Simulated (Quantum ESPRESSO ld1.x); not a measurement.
Values are calculated unless marked as measured or tabulated.
Task: Valence configurations of U+ (all share [Rn]). Level of theory: Dirac Kohn-Sham, PBEsol, spin-unpolarised, spherical densities, point nucleus; open shells fill j = l - 1/2 first (ld1.x of Quantum ESPRESSO 7.5). Order these by energy: 5f2 7s2 7p1; 5f4 7s1; 5f3 7p2; 5f3 7s2; 5f2 6d2 7s1; 5f2.5 6d0.5 7s2; 5f3 6d2; 5f2 6d1 7s2; 5f2.5 7s2 7p0.5; 5f3 6d0.5 7s1.5.

Result: From the lowest, in eV above it: 5f3 7s2 0.000; 5f3 6d0.5 7s1.5 0.460; 5f4 7s1 0.600; 5f2.5 6d0.5 7s2 1.148; 5f3 6d2 2.203; 5f2.5 7s2 7p0.5 2.703; 5f2 6d1 7s2 2.841; 5f2 6d2 7s1 3.313; 5f2 7s2 7p1 6.533; 5f3 7p2 6.920. NIST lists [Rn] 5f3 7s2 as the ground configuration; this level of theory agrees among the configurations tried. The energies are those of spherical spin-averaged densities, not of single terms.

Time and hardware: 10 timed runs behind this took 1.7 to 3.1 s of wall time each (median 2.4 s), on one thread (processor not recorded).
